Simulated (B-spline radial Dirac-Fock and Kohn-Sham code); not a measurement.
# Bh³⁺ 3d5/2: cross section and angular parameters

System: bohrium as Bh³⁺ in the configuration [Rn] 5f14 6d4 (predicted ground configuration); threshold 5466.2 eV (orbital energy of the model). The computed values come from a B-spline atomic structure program: Dirac-Hartree-Slater photoionisation with a Latter tail; cross sections with all multipoles, angular parameters from the dipole term and its interference with E2.

For linearly polarised light dσ/dΩ = σ/(4π) [1 + β P₂(cos θ) + (δ + γ cos²θ) sin θ cos φ], with θ from the polarisation vector and φ the angle between the beam and the projection of the electron momentum on the plane normal to the polarisation.

```
hν (eV)  σ (kb)      β       γ       δ
   6150     121  0.775  -0.429  -0.062
   6360     110  0.861  -0.439  -0.042
   7180    78.2  1.060  -0.330   0.015
 8047.8    56.1  1.162  -0.130   0.053
  12000    16.6  1.266   0.754   0.140
  12500       ?      ?       ?       ?
  13000    12.8  1.262   0.937   0.155
  15000    8.10  1.244   1.260   0.184
```

**Question.** Give the values at 12500 eV.

**Answer.** σ = 14.5 kb, β = 1.264, γ = 0.847, δ = 0.148.
